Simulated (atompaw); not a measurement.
ruthenium: PAW (atompaw) pseudisation with PBE, scalar-relativistic reference atom.

* Element: ruthenium
* Generator: atompaw 4.2.0.5
* Type: PAW
* Functional: PBE
* Relativity: scalar-relativistic
* Frozen core: [Kr]
* Valence charge: 8
* Reference configuration: 4d7 5s1 5p0
* Partial waves: 5s (bound): rc 2.30 bohr; 5s channel at 0.1 Ry: rc 3.00 bohr; 5p (bound, empty): rc 3.00 bohr; 5p channel at 4.25 Ry: rc 3.00 bohr; 4d (bound): rc 1.80 bohr; 4d channel at 0.15 Ry: rc 1.80 bohr; 4f channel at 0.1 Ry: rc 3.00 bohr
* Local potential: troulliermartins scheme with l = 4 at 0.5 Ry, radius 2.15 bohr
* Core correction: smooth core density matched at 2.10 bohr
* Augmentation charge: besselshape compensation charge, radius 2.40 bohr; PAW radius 3.00 bohr; waves and projectors: custom rrkj vanderbiltortho

All-electron outer shells of the reference configuration (PBE, scalar-relativistic, ld1.x):

```json
{"shell": "4s", "level (eV)": "-76.37", "outermost node (bohr)": "0.48", "outermost maximum (bohr)": "0.92"}
{"shell": "4p", "level (eV)": "-46.42", "outermost node (bohr)": "0.49", "outermost maximum (bohr)": "0.98"}
{"shell": "4d", "level (eV)": "-5.20", "outermost node (bohr)": "0.48", "outermost maximum (bohr)": "1.21"}
{"shell": "5s", "level (eV)": "-4.24", "outermost node (bohr)": "1.24", "outermost maximum (bohr)": "2.73"}
{"shell": "5p", "level (eV)": "-0.91", "outermost node (bohr)": "1.41", "outermost maximum (bohr)": "3.97"}
```

(1) Does this generation succeed?

Answers

(1) No. atompaw 4.2.0.5 stopped with "atompaw: The overlap operator has at least one negative eigenvalue!": the overlap operator built from these waves and projectors is not positive definite.

Cost: the atompaw run behind this lasted 8.6 s of wall time on one thread (processor not recorded).
